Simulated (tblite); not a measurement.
Species: C₄H₁₂N₂Si.
Geometry (GFN2-xTB, Å), atoms numbered from 1 in this order:
```
atom  x, y, z in Å
C1    -2.1922    1.1534   -0.7451
C2    -1.1216    0.3538   -0.0064
C3    -1.7564   -0.7893    0.7933
C4    -0.1272   -0.2142   -0.9890
N5     1.1141   -0.4189   -0.8469
N6     1.7795   -0.1390    0.2865
Si7    3.4988   -0.3517    0.3483
H8    -2.7419    0.5090   -1.4283
H9    -2.8978    1.5870   -0.0390
H10   -1.7396    1.9583   -1.3201
H11   -0.6070    1.0278    0.6914
H12   -2.4532   -0.3979    1.5320
H13   -2.2987   -1.4547    0.1248
H14   -0.9940   -1.3704    1.3084
H15   -0.5192   -0.5135   -1.9519
H16    1.2482    0.2635    1.0545
H17    3.8209   -1.7582    0.1132
H18    4.1566    0.4960   -0.6466
H19    3.8211    0.0681    1.7134
```

Level: GFN2-xTB in tblite, geometry and Hessian alike; calculated harmonic values, unscaled, isolated species. The method is semi-empirical: single wavenumbers can be off by several per cent or more. Modes of hydrogen on silicon can be 10 to 20 % off. One conformer, not necessarily the lowest. The optimisation stopped once no atom felt more than 0.01 eV/Å.

Lowest wavenumbers of the output (negative numbers stand for imaginary wavenumbers):
```
mode    cm-1
  1     -22.8
  2      24.2
  3     101.4
  4     125.4
  5     193.2
  6     214.1
  7     219.7
  8     248.9
  9     332.8
 10     405.5
```

Problem. Is this structure a minimum?

Solution. Not by this Hessian. 1 mode is imaginary beyond 20i (23i cm⁻¹), so at this level the point lies at or near a first-order saddle. The curvature is small, so loose convergence or finite differences may be the whole cause.

Problem. Which atoms move in the imaginary mode?

Solution. 23i: H18 (Si–H hydrogen) 26 %, H17 (Si–H hydrogen) 26 %, N6 (silicon-bound nitrogen) 18 %, H19 (Si–H hydrogen) 13 %. These are shares of the mass-weighted motion.

Problem. What is the remedy?

Solution. Step along that mode in both directions, optimise again with tighter thresholds and repeat the frequencies. The zero-point energy of this point (96.0 kcal/mol) counts the 50 real modes alone, and thermal corrections from it aren't those of a minimum.

Hardware: an Arm Neoverse V1 with one thread (shared host). Cost: 0.65 s. This covers the Hessian and the dipole derivatives.
